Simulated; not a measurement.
Reactions of AlBrH₄N₂, SMILES `[NH2][Al]([NH2])[Br]`.

Calculated with an electronic-structure code (gas phase, PBE0-D4/def2-TZVP geometries, no zero-point term in ΔE). CCSD(T)/CBS is the MP2 limit (def2-TZVPP, def2-QZVPP) plus CCSD(T) − MP2 in def2-TZVPP, frozen cores. This one scheme is used for every species. DFT in def2-TZVPP. Elements past krypton have def2 core potentials. For Br, Sn outer-core shells are correlated without core-valence functions, which leaves a few kJ/mol of doubt a bond. Scalar relativity is left out up to krypton. One conformer a species, not always the lowest.

```tsv
reaction	CCSD(T)/CBS(def2) (eV)
`[NH2][Al]([NH2])[Br]` + `[F][SnH]([F])[F]` → `[NH2][AlH][Br]` + `[NH2][Sn]([F])([F])[F]`	?
`[NH2][Al]([NH2])[Br]` + `C[SiH](F)P` → `[CH3][Al]([NH2])[Br]` + `N[SiH](F)P`	0.16
`[NH2][Al]([NH2])[Br]` + H–F → `[NH2][Al]([NH2])[F]` + HBr	?
`[NH2][Al]([NH2])[Br]` + `CC(O)O[SiH3]` → `[CH3][Al]([NH2])[Br]` + `NC(O)O[SiH3]`	0.85
`[NH2][Al]([NH2])[Br]` + `CB(C)CO` → `[NH2][Al]([OH])[Br]` + `CB(C)CN`	-0.61
`[NH2][Al]([NH2])[Br]` + `O[SiH3]` → `[NH2][Al]([NH2])[O][SiH3]` + HBr	0.09
`[NH2][Al]([NH2])[Br]` + `CO[SiH](Br)O[SiH3]` → `[NH2][Al]([Br])[Br]` + `CO[SiH](N)O[SiH3]`	-0.38
```

Fill in the missing values. (An estimate is asked.)

The calculation gave: `[NH2][Al]([NH2])[Br]` + `[F][SnH]([F])[F]` → `[NH2][AlH][Br]` + `[NH2][Sn]([F])([F])[F]`: +0.85 eV; `[NH2][Al]([NH2])[Br]` + H–F → `[NH2][Al]([NH2])[F]` + HBr: -0.17 eV.

Largest T1 diagnostic: 0.015, for `[F][SnH]([F])[F]`.

Wall-clock times of runs on species here (2 to 15 atoms): PBE0-D4/def2-TZVPP single point (20 runs), 0.15 to 13 s each on 2 to 4 threads, plus one NVIDIA H100 GPU for 2 of the runs; PBE0-D4/def2-TZVP vibrational analysis (15 runs), 1.2 s to 3.6 min each on 2 to 4 threads. They ran on various AMD EPYC and Arm Neoverse processors (where recorded). Some hosts and some GPUs were shared with other jobs. The program was a development build.
